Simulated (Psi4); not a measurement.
The Psi4 input:
```
memory 2 GB

molecule {
0 1
O     1.41469782   -0.49779905   -1.06169565
S     0.80886675    0.30104012    0.16311669
O     1.27034678   -0.28302073    1.37173556
O     0.90598970    1.68891681   -0.07270317
C    -0.97345522   -0.20872619   -0.06496558
F    -1.73274043    0.25154402    0.91428660
F    -1.43423367    0.23041401   -1.22337302
F    -1.01685156   -1.53813106   -0.06070275
H     1.82502020   -1.32350365   -0.79066498
}

set {
  basis def2-tzvpp
}

energy('m06-2x')
print_variables()
```

**Question.** What does this run give for the nuclear repulsion energy, total energy, number of basis functions, dipole moment?

**Answer.** 
```json
{
 "nuclear_repulsion_energy": "570.1662 Eh",
 "total_energy": "-962.124317 Ha",
 "number_of_basis_functions": "273",
 "dipole_moment": "2.77 D"
}
```
